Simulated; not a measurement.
Reactions of `C[SiH2]B(F)F`.

Calculated with an electronic-structure code (gas phase, PBE0-D4/def2-TZVP geometries, no zero-point term in ΔE). CBS: MP2 limit from def2 TZ/QZ plus the TZ coupled-cluster correction, frozen cores. This one scheme is used for every species. DFT in def2-TZVPP. B3LYP here is the variant with VWN-RPA as its local correlation; programs differ in this. Elements past krypton have def2 core potentials. For Br, I, Se outer-core shells are correlated without core-valence functions, which leaves a few kJ/mol of doubt a bond. Scalar relativity is left out up to krypton. Each species was taken in one conformer, which may not be the lowest.

```json
{"reaction": "`C[SiH2]B(F)F` + `NN[SiH3]` → `FB(F)N[SiH3]` + `C[SiH2]N`", "CCSD(T)/CBS(def2) (kJ/mol)": "-367"}
{"reaction": "`C[SiH2]B(F)F` + `N[Si]O` → `FB(F)[SiH3]` + `CO[Si]N`", "CCSD(T)/CBS(def2) (kJ/mol)": "?"}
{"reaction": "`C[SiH2]B(F)F` + `FC(Br)I` → `FB(F)I` + `C[SiH2]C(F)Br`", "CCSD(T)/CBS(def2) (kJ/mol)": "-120"}
{"reaction": "`C[SiH2]B(F)F` + `C=CBCl` → `C=CB(F)F` + `C[SiH2]BCl`", "CCSD(T)/CBS(def2) (kJ/mol)": "?"}
{"reaction": "`C[SiH2]B(F)F` + `[SiH3][SiH2]O[SiH2]S` → `C[SiH2]B(F)S` + `F[SiH2]O[SiH2][SiH3]`", "CCSD(T)/CBS(def2) (kJ/mol)": "-10"}
{"reaction": "`C[SiH2]B(F)F` + `PS` → `C[SiH2]SP` + `FBF`", "CCSD(T)/CBS(def2) (kJ/mol)": "-91"}
{"reaction": "`C[SiH2]B(F)F` + `C=N` → `C=NB(F)F` + `C[SiH3]`", "CCSD(T)/CBS(def2) (kJ/mol)": "?"}
{"reaction": "`C[SiH2]B(F)F` + `NCC(O)=S` → `N[SiH2]B(F)F` + `CCC(O)=S`", "CCSD(T)/CBS(def2) (kJ/mol)": "-52"}
{"reaction": "`C[SiH2]B(F)F` + CH₃SH → `CSB(F)F` + `C[SiH3]`", "CCSD(T)/CBS(def2) (kJ/mol)": "-87"}
{"reaction": "`C[SiH2]B(F)F` + `C[SeH]` → `C[SiH2][Se]C` + `FBF`", "CCSD(T)/CBS(def2) (kJ/mol)": "-92"}
```

Fill in the missing values. (Best estimate.)

Computed: `C[SiH2]B(F)F` + `N[Si]O` → `FB(F)[SiH3]` + `CO[Si]N`: +90.5 kJ/mol; `C[SiH2]B(F)F` + `C=CBCl` → `C=CB(F)F` + `C[SiH2]BCl`: +3.4 kJ/mol; `C[SiH2]B(F)F` + `C=N` → `C=NB(F)F` + `C[SiH3]`: -83.5 kJ/mol.

Largest T1 diagnostic: 0.016, for `NCC(O)=S`.

Wall-clock times of runs on species here (4 to 13 atoms): PBE0-D4/def2-TZVPP single point (29 runs), 0.35 to 8.5 s each on 2 to 4 threads; PBE0-D4/def2-TZVP vibrational analysis (23 runs), 7.5 s to 2.7 min each on 2 to 4 threads, plus one NVIDIA H100 GPU for one of the runs. They ran on various AMD EPYC, Arm Neoverse and Intel Xeon processors (where recorded). Some hosts and some GPUs were shared, so the times are rough. The program was a development build.
